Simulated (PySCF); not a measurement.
Job file and geometry (Å, from GFN2-xTB) of an NMR shielding run on `FC(F)(F)[SiH2]S`, CH3F3SSi, PySCF, GIAO PBE0/pcSseg-1 NMR shielding, non-relativistic, gas phase; density fitting, a coarse starting grid and PySCF grid level 2 are the driver's defaults:

```
$ OMP_NUM_THREADS=1 python probes_run.py task.json out

{"job": {"kind": "nmr", "xc": "PBE0", "basis": "pcSseg-1"}, "charge": 0, "multiplicity": 1}
F     -1.300381     0.417095     1.404475
C     -1.044915     0.162797     0.107620
F     -2.087510    -0.549903    -0.352756
F     -1.097025     1.356936    -0.523106
Si     0.642793    -0.770186    -0.159989
S      2.184211     0.668503     0.133494
H      0.694120    -1.781534     0.880288
H      0.584672    -1.257047    -1.530295
H      1.437598     1.759331     0.015089
```

**Question.** Write the output of this run.

**Answer.** 
```
coarse grid: 9456 points
cycle   1  E = -1026.3256540170  dE =  7.261e-01  |g| = 8.429e-01  |ddm| = 2.680e+00
cycle   2  E = -1026.1846963473  dE =  1.410e-01  |g| = 1.291e+00  |ddm| = 1.135e+00
cycle   3  E = -1026.4489768926  dE = -2.643e-01  |g| = 3.482e-02  |ddm| = 6.725e-01
cycle   4  E = -1026.4491689833  dE = -1.921e-04  |g| = 1.917e-02  |ddm| = 5.262e-02
cycle   5  E = -1026.4492459140  dE = -7.693e-05  |g| = 4.497e-03  |ddm| = 2.614e-02
cycle   6  E = -1026.4492503238  dE = -4.410e-06  |g| = 1.027e-03  |ddm| = 6.046e-03
final grid: 85808 points
cycle   7  E = -1026.5057550691  dE = -3.512e-05  |g| = 5.903e-03  |ddm| = 1.668e-02
cycle   8  E = -1026.5057503204  dE =  4.749e-06  |g| = 8.091e-03  |ddm| = 9.454e-03
cycle   9  E = -1026.5057612354  dE = -1.091e-05  |g| = 5.137e-04  |ddm| = 5.003e-03
cycle  10  E = -1026.5057612727  dE = -3.734e-08  |g| = 1.922e-04  |ddm| = 6.399e-04
cycle  11  E = -1026.5057612796  dE = -6.892e-09  |g| = 4.315e-05  |ddm| = 2.260e-04
cycle  12  E = -1026.5057612800  dE = -3.438e-10  |g| = 1.667e-05  |ddm| = 4.287e-05
converged SCF energy = -1026.5057612800

GIAO shielding tensors (ppm)
atom      isotropic    diamagn.    paramagn.     s11        s22        s33       span
  0 F      242.156     473.976    -231.820    148.490    247.865    330.114    181.624
  1 C       48.398     245.604    -197.206     45.509     46.534     53.150      7.641
  2 F      245.080     472.796    -227.716    146.687    262.261    326.292    179.605
  3 F      248.979     474.871    -225.892    150.119    260.398    336.418    186.298
  4 Si     382.680     878.491    -495.811    352.225    384.764    411.051     58.826
  5 S      805.625    1057.008    -251.383    697.328    735.563    983.984    286.656
  6 H       26.840      27.886      -1.046     23.558     24.604     32.359      8.802
  7 H       26.779      27.992      -1.213     22.835     25.013     32.489      9.654
  8 H       30.858      30.754       0.104     21.968     28.299     42.306     20.338
```

**Question.** Turn these shieldings into chemical shifts. Shifts are taken against calculated references (same method and geometry level): ¹⁹F (170.95 ppm) vs CFCl3; TMS for ¹³C (186.93 ppm) and ²⁹Si (349.16 ppm) and ¹H (31.72 ppm); ³³S (503.73 ppm) vs CS2.

**Answer.** Averaging equivalent atoms: F 0/2/3: -74.5; C 1: 138.5; Si 4: -33.5; S 5: -302; H 6/7: 4.91; H 8: 0.86 ppm. Unscaled 19F shifts against computed CFCl3 carry errors that often reach 10 to 50 ppm.

Size and cost of the density-fitted run: 131 basis functions, 21 s wall time on 1 thread of an Arm Neoverse N1, shared host; peak memory 0.62 GiB.
